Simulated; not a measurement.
```yaml
crystal:
  periodic: [true, true, true]
  atoms:
    - {symbol: Tl, position_ang: [-1.361392, -1.118066, -0.108382]}
    - {symbol: Tl, position_ang: [1.315811, 0.573030, 1.027364]}
    - {symbol: F, position_ang: [0.045580, 0.545036, -0.918992]}
basis:
  gaussian: {orbitals: def2-SVPD}
total_charge: -1
hamiltonian: {xc: {name: PBEsol}, pseudopotentials: {relativity: scalar}}
scf: {omitted_lower_state_checks: [starts]}
output: {forces: true}
```

```sh
$ dft run in.yaml --threads 4 --pin off --events-out ev --progress --plain --max-ram 3916MiB
```

(1) Predict how the program answers.

Results:

(1) The program refused the input. The species is marked periodic without a cell.
```
Error: YAML parse error: error: line 2 column 3: crystal: missing field `lattice` (a structure is typed as `lattice` and `atoms`, a molecule's as `atoms` in Å alone, or read from a run's directory, `checkpoint`)
 --> <input>:2:3
1 | crystal:
2 |   periodic: [true, true, true]
3 |   atoms:
4 |     - {symbol: Tl, position_ang: [-1.361392, -1.118066, -0.108382]}
```

Timing: the run behind this (3 atoms in its input) lasted 0.05 s of wall time on 4 threads of Arm Neoverse V2. The host was shared with other jobs. The program was a development build.
